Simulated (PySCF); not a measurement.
**Mayer bond orders and bond lengths**

Species: C5H6F2O.
Atom-mapped SMILES: `[F:1][CH:2]([F:3])/[CH:4]=[CH:5]\[C@@H:6]1[CH2:7][O:8]1` (hydrogens: H9 on C2; H10 on C4; H11 on C5; H12 on C6; H13, H14 on C7)

Cartesian coordinates in Å at the GFN2-xTB level; atoms count from 1:
```xyz
14
C5H6F2O angstrom
F      2.819    0.616    0.986
C      1.554    0.630    0.500
F      1.510    1.673   -0.383
C      1.255   -0.659   -0.202
C      0.047   -1.178   -0.386
C     -1.255   -0.642    0.064
C     -1.716    0.711   -0.298
O     -1.320    0.396    1.001
H      0.869    0.867    1.326
H      2.129   -1.155   -0.599
H     -0.040   -2.109   -0.929
H     -2.024   -1.402    0.187
H     -1.051    1.366   -0.849
H     -2.776    0.887   -0.439
```

Bond orders from the PBE0/pcSseg-1 density (PySCF). One conformer (not necessarily the lowest) at the GFN2-xTB geometry, without solvent, vibrations or thermal averaging.

(1) How far do the computed orders between heavy atoms stray from the drawn ones?

(2) Set the Mayer orders of the bonds beside their lengths.

Answers

(1) The largest departure is 0.117, at C4–C5 (drawn double, 1.883).

(2) 
```json
{"bond": "F1–C2", "drawn as": "single", "length (Å)": "1.356", "Mayer order": "0.930"}
{"bond": "C2–F3", "drawn as": "single", "length (Å)": "1.367", "Mayer order": "0.923"}
{"bond": "C2–C4", "drawn as": "single", "length (Å)": "1.499", "Mayer order": "1.030"}
{"bond": "C4–C5", "drawn as": "double", "length (Å)": "1.327", "Mayer order": "1.883"}
{"bond": "C5–C6", "drawn as": "single", "length (Å)": "1.479", "Mayer order": "1.038"}
{"bond": "C6–C7", "drawn as": "single", "length (Å)": "1.475", "Mayer order": "0.999"}
{"bond": "C7–O8", "drawn as": "single", "length (Å)": "1.394", "Mayer order": "0.925"}
{"bond": "O8–C6", "drawn as": "single", "length (Å)": "1.399", "Mayer order": "0.916"}
{"bond": "C2–H9", "drawn as": "single", "length (Å)": "1.099", "Mayer order": "0.945"}
{"bond": "C4–H10", "drawn as": "single", "length (Å)": "1.080", "Mayer order": "0.941"}
{"bond": "C5–H11", "drawn as": "single", "length (Å)": "1.081", "Mayer order": "0.943"}
{"bond": "C6–H12", "drawn as": "single", "length (Å)": "1.088", "Mayer order": "0.942"}
{"bond": "C7–H13", "drawn as": "single", "length (Å)": "1.084", "Mayer order": "0.933"}
{"bond": "C7–H14", "drawn as": "single", "length (Å)": "1.084", "Mayer order": "0.949"}
```

By pair of heavy elements: C–F: all 2 within 0.02 of one another (0.923 to 0.930). C–C: lowest C6–C7 (0.999, 1.475 Å), highest C4–C5 (1.883, 1.327 Å); in 2 of the 6 pairs the longer bond (by over 0.003 Å) has the higher order (by 0.02 or more). C–O: all 2 within 0.02 of one another (0.916 to 0.925).

Q: Sum the orders of all bonds at each heavy atom with more than one neighbour and set the sums beside the valence in the SMILES.

A: C2 3.828 (drawn 4), C4 3.854 (drawn 4), C5 3.864 (drawn 4), C6 3.895 (drawn 4), C7 3.806 (drawn 4), O8 1.841 (drawn 2). Orders between atoms that aren't bonded are not in these sums.

Mayer orders depend on the basis set.

Cost: the PBE0/pcSseg-1 NMR shielding run behind this (14 atoms in its input) took 16 s of wall time on one thread (processor not recorded).
